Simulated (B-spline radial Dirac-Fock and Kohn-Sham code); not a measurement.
**Auger decay of the M3 hole in Pa²⁺**

System: protactinium as Pa²⁺, configuration [Rn] 5f2 6d1, inside a Watson sphere of charge -2 and radius 1.8 Å (a model of the Madelung potential; inside it an electron's potential energy is raised by 16.0 eV).

The run's input, task.json:

```json
{"items": [{
  "Z": 91,
  "q": 2,
  "cfg": [[1, 0, 2], [2, 0, 2], [2, 1, 6], [3, 0, 2], [3, 1, 6], [3, 2, 10], [4, 0, 2], [4, 1, 6], [4, 2, 10], [4, 3, 14], [5, 0, 2], [5, 1, 6], [5, 2, 10], [5, 3, 2], [6, 0, 2], [6, 1, 6], [6, 2, 1]],
  "A": 231,
  "rrms": 5.6995,
  "watson": [-2, 1.8],
  "do": ["binding", "quiet", "decay"],
  "holes": ["K", "L1", "L2", "L3", "M1", "M2", "M3", "M4", "M5", "N1", "N2", "N3", "N4", "N5", "N6", "N7"]
}]}
```

Run with: `python xray_run.py task.json out`

These are calculated numbers from an atomic code on a B-spline grid; the model is one-electron (LDA, Dirac) transition rates at Dirac-Fock energies. Kinetic energies are configuration averages from the vacuum level; the two-hole energies are estimated from single-hole states.

| transition | kinetic energy (eV) | width (meV) | share (%) |
| --- | --- | --- | --- |
| M3-M4N6 | 157.4 | 198 | 1.9 |
| M3-M4N7 | 165.9 | 285 | 2.7 |
| M3-M5N6 | 322.4 | 2670 | 25.5 |
| M3-M5N7 | 334.5 | 3250 | 31.0 |
| M3-M5O1 | 397.0 | 291 | 2.8 |
| M3-M5O2 | 462.3 | 304 | 2.9 |
| M3-M5O3 | 514.4 | 325 | 3.1 |
| M3-N3N5 | 2421.7 | 253 | 2.4 |
| M3-N3N7 | 2772.8 | 218 | 2.1 |
| M3-N6N7 | 3415.3 | 225 | 2.1 |

Coster-Kronig rates are the weakest part of this model and often come out 1.5 to 2.5 times too large. The listed channels hold 76 % of the non-radiative rate. Summed by principal shells, of 10.5 eV in all: MMN 61.1 %, MNN 17.8 %, MMO 14.4 %, MNO 4.0 %, MMP 1.9 %, MNP 0.4 %.
